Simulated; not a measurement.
**Nudged elastic band run: CH$_{6}$NOSi, charge +1**

Input:

```yaml
crystal:
  periodic: [false, false, false]
  atoms:
    - { symbol: "N", position_ang: [-0.931625, 0.785549, 0.330516] }
    - { symbol: Si, position_ang: [0.003506, -0.846211, 0.45738] }
    - { symbol: C, position_ang: [1.303836, -0.31176, -0.891246] }
    - { symbol: O, position_ang: [1.138168, 0.790575, -1.355342] }
    - { symbol: H, position_ang: [-0.941313, 1.352194, 1.186576] }
    - { symbol: H, position_ang: [-1.901335, 0.709282, 0.002026] }
    - { symbol: H, position_ang: [-0.377724, 1.301313, -0.399006] }
    - { symbol: H, position_ang: [0.511354, -0.922082, 1.845918] }
    - { symbol: H, position_ang: [-0.951528, -1.901644, 0.050602] }
    - { symbol: H, position_ang: [2.146673, -0.957215, -1.227404] }
total_charge: 1
basis:
  gaussian: { orbitals: def2-SVP }
hamiltonian:
  xc: pbe0
neb:
  order_check: false
  images: 8
  f_tol: 0.03
  max_iterations: 37
  initial_path: idpp
  climbing: false
  final_atoms:
    - { symbol: "N", position_ang: [-0.88321907, 0.81780767, 0.38072985] }
    - { symbol: Si, position_ang: [0.06551026, -0.80407364, 0.52403192] }
    - { symbol: C, position_ang: [1.17706459, -0.39546202, -1.02246604] }
    - { symbol: O, position_ang: [0.94503986, 0.66387409, -1.55395156] }
    - { symbol: H, position_ang: [-1.88806536, 0.72245773, 0.19327793] }
    - { symbol: H, position_ang: [-0.43136916, 1.26133247, -0.45953945] }
    - { symbol: H, position_ang: [-0.77897794, 1.45755151, 1.17687565] }
    - { symbol: H, position_ang: [0.75015232, -0.76860525, 1.83596768] }
    - { symbol: H, position_ang: [-0.92940598, -1.8832921, 0.33263084] }
    - { symbol: H, position_ang: [1.97328248, -1.07158946, -1.40753682] }
```

Launched with:

```bash
$ dft run input.yaml --threads 1 --pin off --max-ram 2048MiB --backend cpu --events-out ev --progress --plain --runs-dir out
```

Output, in part (warnings, iteration lines, the closing report on the highest movable image, with atoms numbered from 0):

```
NEB end point (image 0): max|allowed force component| = 1.301e-2 eV/Å (the criterion of neb.relax_end_points is 1.000e-2)
NEB end point (image 9): max|allowed force component| = 7.770e-3 eV/Å (the criterion of neb.relax_end_points is 1.000e-2)
NEB iter   1: max|band force component| = 6.077e-1 eV/Å  barrier→ = 0.1503 eV  barrier← = 0.1503 eV  Δτ_max = 0.1318 Å  (266 SCF iters)
NEB iter   2: max|band force component| = 2.057e-1 eV/Å  barrier→ = 0.1103 eV  barrier← = 0.1103 eV  Δτ_max = 0.1982 Å  (244 SCF iters)
NEB iter   3: max|band force component| = 1.383e0 eV/Å  barrier→ = 0.1712 eV  barrier← = 0.1713 eV  Δτ_max = 0.0998 Å  (233 SCF iters)
NEB iter   4: max|band force component| = 6.242e-1 eV/Å  barrier→ = 0.1257 eV  barrier← = 0.1257 eV  Δτ_max = 0.1209 Å  (244 SCF iters)
NEB iter   5: max|band force component| = 1.067e-1 eV/Å  barrier→ = 0.1036 eV  barrier← = 0.1036 eV  Δτ_max = 0.0247 Å  (234 SCF iters)
NEB iter   6: max|band force component| = 5.369e-2 eV/Å  barrier→ = 0.1035 eV  barrier← = 0.1035 eV  Δτ_max = 0.0175 Å  (212 SCF iters)
NEB iter   7: max|band force component| = 4.463e-2 eV/Å  barrier→ = 0.1034 eV  barrier← = 0.1034 eV  Δτ_max = 0.0054 Å  (221 SCF iters)
NEB iter   8: max|band force component| = 2.634e-2 eV/Å  barrier→ = 0.1033 eV  barrier← = 0.1033 eV  Δτ_max = 0.0000 Å  (395 SCF iters)
Total energy: -12527.83253709 eV, -460.3893540683 hartree
Atom 0 at    -0.744460     0.913959     0.471409 Å, force     0.006284     0.001647    -0.002488 eV/Å
Atom 1 at     0.149485    -0.758603     0.539712 Å, force     0.001741     0.000248     0.001794 eV/Å
Atom 2 at     0.951860    -0.592277    -1.217413 Å, force    -0.004385    -0.000095     0.000396 eV/Å
Atom 3 at     0.633772     0.399828    -1.822462 Å, force    -0.012627    -0.008784    -0.008495 eV/Å
Atom 4 at    -1.377642     1.092626     1.260574 Å, force    -0.012652    -0.004870    -0.005815 eV/Å
Atom 5 at    -1.285456     0.986731    -0.402224 Å, force     0.015043     0.005704    -0.005872 eV/Å
Atom 6 at    -0.073030     1.692262     0.427445 Å, force    -0.000311     0.001489     0.018399 eV/Å
Atom 7 at     1.044891    -0.642409     1.714584 Å, force     0.002533     0.000276    -0.000968 eV/Å
Atom 8 at    -0.950090    -1.743335     0.674108 Å, force     0.000981     0.002086     0.002233 eV/Å
Atom 9 at     1.650683    -1.348781    -1.645713 Å, force     0.003392     0.002299     0.000816 eV/Å
Dipole moment:    -0.465940     0.205553     0.775455 e Å
```

The forces met the threshold. No image climbed, so the highest image needn't sit at the top of the path. Limits of this set-up: the dipole of an ion depends on the origin.

Final band (atoms are numbered from 1 in the order of the input):

```csv
image,path coordinate (Å),energy (eV),dihedral H5–N1–Si2–C3 (°)
0,0.00,0.000,-117
1,0.38,0.009,-130
2,0.77,0.038,-145
3,1.15,0.077,-160
4,1.53,0.103,-173
5,1.92,0.103,174
6,2.30,0.078,160
7,2.69,0.038,145
8,3.07,0.010,130
9,3.45,0.000,117
```

Run time: 6.7 min on 1 thread of Arm Neoverse N1, with other jobs on the host, peak memory 0.18 GiB.
